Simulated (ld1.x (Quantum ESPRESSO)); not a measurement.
## Logarithmic derivatives: phosphorus, PAW

| Quantity | Value |
| --- | --- |
| Element | phosphorus (P) |
| Generator | ld1.x (Quantum ESPRESSO) 7.5 |
| Type | PAW |
| Functional | LDA (PZ) |
| Relativity | scalar-relativistic |
| Frozen core | [He] |
| Valence charge | 13 |
| Reference configuration | 2s2 2p6 3s2 3p3 |
| Partial waves | 2s (bound): rcut 0.75, rcutus 1.00 bohr; 3s (bound): rcut 0.75, rcutus 1.00 bohr; 2p (bound): rcut 0.75, rcutus 1.00 bohr; 3p (bound): rcut 0.75, rcutus 1.00 bohr; 3d channel at -0.05 Ry: rcut 0.65, rcutus 1.18 bohr; 3d channel at 0.75 Ry: rcut 0.65, rcutus 1.18 bohr |
| Local potential | all-electron potential smoothed inside 0.65 bohr (lloc = -1) |
| Core correction | Bessel-smoothed model core inside 0.80 bohr |
| Augmentation charge | BG, radius 0.70 bohr |

The phase is arctan(r·u′/u) with u = r·R(r), unwrapped; energies in Ry, scanned from -15 to 5 Ry. A pole is an energy at which the radial function vanishes at the test radius. The pseudo phase is shifted by a multiple of π to meet the all-electron one at the reference energy, and phase errors are pseudo minus all-electron; the curves can meet again beyond the range given. Levels narrower than the energy grid can be missing from the lists of poles.

| channel | radius (bohr) | reference energy (Ry) | poles, all-electron | poles, pseudo | unbroken range about the reference energy with phases within 0.05 rad | phase error 1 Ry above the reference energy (rad) |
| --- | --- | --- | --- | --- | --- | --- |
| s | 1.30 | -1.03 | -12.49 | -12.49 | the whole range | +0.000 |
| p | 1.30 | -0.41 | -8.90 | -8.90 | the whole range | -0.002 |
| d | 1.30 | -0.05 | none | none | the whole range | +0.000 |

The ghost test of this file was not conclusive. Its overlap operator is not positive definite in a basis up to 400 Ry (lowest eigenvalue s -0.09), so the file is unfit for use: the generalised eigenproblem breaks down once the basis is large enough, and its test numbers describe a broken file.

Phases in the s channel:

```csv
E (Ry),all-electron,pseudo
-15.00,1.305,1.305
-14.04,1.251,1.251
-13.08,0.708,0.709
-12.12,-1.682,-1.682
-11.16,-1.766,-1.766
-10.20,-1.801,-1.801
-9.24,-1.828,-1.828
-8.28,-1.854,-1.854
-7.32,-1.882,-1.882
-6.36,-1.915,-1.915
-5.40,-1.956,-1.956
-4.44,-2.009,-2.009
-3.48,-2.082,-2.082
-2.52,-2.188,-2.188
-1.56,-2.355,-2.355
-0.60,-2.635,-2.635
0.36,-3.090,-3.089
1.32,-3.622,-3.620
2.28,-4.013,-4.011
3.24,-4.246,-4.244
4.20,-4.388,-4.386
```

Cost: the calculation behind this took 1.3 s (wall time) on one thread (processor not recorded).
